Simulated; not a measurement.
`C[O][Ge]([O]C)([O]C)[Se]C` + `OBCl` → `C[O][Ge]([OH])([O]C)[O]C` + `C[Se]BCl`  (redistribution)

Gas-phase electronic energies from the program, PBE0-D4/def2-TZVP geometries. CCSD(T)/CBS adds triple-zeta CCSD(T) − MP2 to the extrapolated MP2 energy (def2 sets, frozen cores). This one scheme is used for every species. Functionals use def2-TZVPP. HSE06 is defined as in plane-wave codes. For Ge, Se outer-core shells are correlated without core-valence functions, which leaves a few kJ/mol of doubt a bond. Scalar relativity is left out up to krypton. One conformer a species, not always the lowest.

| level | ΔE (kJ/mol) | difference from CCSD(T)/CBS |
| --- | --- | --- |
| r2SCAN-D4 | 91.4 | 2.5 |
| r2SCAN0-D4 | 92.4 | 3.5 |
| HSE06-D4 | 94.9 | 6.0 |
| PBE-QIDH | 88.8 | -0.1 |
| PBE | 89.4 | 0.5 |
| MP2/def2-SVP | 101.4 | 12.5 |
| CCSD(T)/def2-TZVPP | 87.4 | -1.5 |
| HF/def2-QZVPP | 86.3 | -2.6 |
| HF/CBS(def2) | 86.2 | -2.7 |
| CCSD/CBS(def2) | 88.5 | -0.4 |
| CCSD(T)/CBS | 88.9 | 0 |

Largest T1 diagnostic among the species: 0.012.

At CCSD(T), def2-SVP lies +11.7 kJ/mol from the extrapolated value and def2-TZVPP −1.5 kJ/mol. Leaving LDA and LC-ωPBE aside and taking each functional with its dispersion term where it has one, the values, not all of them listed here, spread over 12.2 kJ/mol, from PBE-QIDH to BLYP-D4. LDA lies +6.6 kJ/mol from PBE without D4. The D4 term adds +9.3 kJ/mol with B3LYP and +5.9 kJ/mol with PBE0; it sums over pairs of atoms, weighted by their polarisabilities, and B3LYP, whose exchange is more repulsive, gets the larger term.

B3LYP here is the variant with VWN-RPA as its local correlation; programs differ in this.

CCSD(T)/CBS has its own doubt, a few kJ/mol and more with outer-core shells, so smaller differences from it don't rank the levels.

Wall times of runs on species here (5 to 21 atoms): HSE06-D4/def2-TZVPP single point, 1.1 s on 2 threads; r2SCAN-D4/def2-TZVPP single point (4 runs), 1.6 to 5.5 s each on 2 to 6 threads, plus one NVIDIA H100 GPU for 2 of the runs; MP2/def2-QZVPP single point (3 runs), 12 to 14 s each on 4 to 6 threads, plus one NVIDIA H100 GPU for 2 of the runs; CCSD(T)/def2-QZVPP single point, 4.8 min on 2 threads. They ran on AMD EPYC 7R13 or Arm Neoverse V1 (where recorded). Some hosts and some GPUs were shared with other jobs. The program was a development build.
